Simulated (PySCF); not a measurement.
Someone meant to run PySCF with R2SCAN/6-311G** on C₃H₃, doublet, geometry from GFN2-xTB.

The PySCF input:
```python
from pyscf import gto, scf, dft

mol = gto.M(
    atom='''
C     0.00115726    0.01003220    0.11038988
Cc     0.01388675    0.12038277    1.32463807
C    -0.01295680   -0.11232118   -1.23593195
H     0.02483153    0.21526197    2.36864642
H     0.90225786   -0.24555186   -1.78366465
H    -0.93961264   -0.07827287   -1.77955781
''',
    basis='6-311g**',
    spin=1,
    verbose=3,
)

mf = dft.UKS(mol)
mf.xc = 'r2scan'
mf.kernel()
mf.analyze()
```

It wrote (shortened):

```
Traceback (most recent call last):
  File "input.py", line 3, in <module>
  File "site-packages/pyscf/gto/mole.py", line 119, in M
  File "site-packages/pyscf/gto/mole.py", line 2558, in build
  File "site-packages/pyscf/gto/mole.py", line 394, in format_atom
  File "site-packages/pyscf/gto/mole.py", line 394, in <listcomp>
  File "site-packages/pyscf/gto/mole.py", line 373, in str2atm
  File "site-packages/pyscf/data/elements.py", line 1218, in _atom_symbol
RuntimeError: Unsupported atom symbol CC
```

What went wrong, and how is it mended?

The element symbol of atom 2 was typed as Cc. The run stops with an error: `RuntimeError: Unsupported atom symbol CC`. Mend: type C.
```diff
-Cc     0.01388675    0.12038277    1.32463807
+C     0.01388675    0.12038277    1.32463807
```
The mended run converges to -115.95902 Eh.
